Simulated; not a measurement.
Two structures of CH6ClMgN, singlet, reached by relaxing down either side of one saddle point (PBE0-D4/def2-TZVP). Energies are electronic, without zero-point energy. Computed with an electronic-structure code (basis: def2-TZVPP and def2-QZVPP); correlated methods freeze the cores. The outer core shell of Li, Na, Mg and K is correlated. The def2 sets are not built for correlating such inner shells, so the correlated values are less sure here. Extrapolation: Hartree–Fock as exp(−7.88 √X), correlation as X^−2.97. First:

Mg1  (-0.324, -0.506, -1.731)
H2  (0.971, -1.090, -2.684)
Cl3  (-2.527, -0.395, -1.343)
H4  (1.278, 0.996, -0.096)
N5  (0.327, 0.653, -0.014)
C6  (0.172, -0.122, 1.228)
H7  (-0.279, 1.467, 0.027)
H8  (0.826, -0.995, 1.193)
H9  (0.415, 0.458, 2.122)
H10  (-0.860, -0.466, 1.298)
(Å)

Second:

```xyz
10
angstrom
Mg -0.9427 0.1949 -1.3077
H 0.6476 -1.3243 -1.8879
Cl -1.7024 -0.0702 -3.3483
H 0.8708 -1.1981 -1.1782
N -0.5580 0.6523 0.4794
C 0.4779 0.2084 1.3843
H -1.1458 1.3264 0.9505
H 1.1317 -0.5273 0.9009
H 1.1364 1.0217 1.7218
H 0.0843 -0.2839 2.2853
```

(1) Which bonds change from the first to the second?

(2) Give the saddle point's structure and its height above each. (To be estimated.)

The T1 diagnostic stays at or below 0.010.

Answers

(1) CH₅N ([CH3][NH2]) + MgHCl ([MgH][Cl]) → CH₄ClMgN ([CH3][NH][Mg][Cl]) + H₂; bonds formed: H2–H4; dative contacts that become bonds: Mg1–N5; bonds broken: Mg1–H2, H4–N5.

(2) The calculation gives: 123.4 kJ/mol above the first and 54.6 kJ/mol above the second (CCSD(T) at an estimated basis limit (MP2 extrapolated from triple and quadruple zeta, plus CCSD(T) − MP2 in triple zeta)).
Mg1  (-0.855, -0.255, -1.439)
H2  (1.070, -0.371, -1.752)
Cl3  (-2.550, -0.946, -2.641)
H4  (0.913, 0.132, -0.963)
N5  (0.020, 0.634, 0.102)
C6  (0.286, -0.051, 1.356)
H7  (0.017, 1.637, 0.245)
H8  (0.514, -1.107, 1.159)
H9  (1.151, 0.364, 1.885)
H10  (-0.565, -0.037, 2.048)
(Å)

Labels in which every atom is bracketed show which atoms are joined, not bond orders.

For scale, one of the runs: CCSD(T)/def2-TZVPP, 220 basis functions, launched by `dft run in.yaml --threads 4 --pin off --events-out ev --progress --plain --max-ram 9574MiB`. The run took 61 s on 4 CPU threads of a Oxide Virtual Turin-like (shared host), with 3.7 GiB of host memory at its peak.
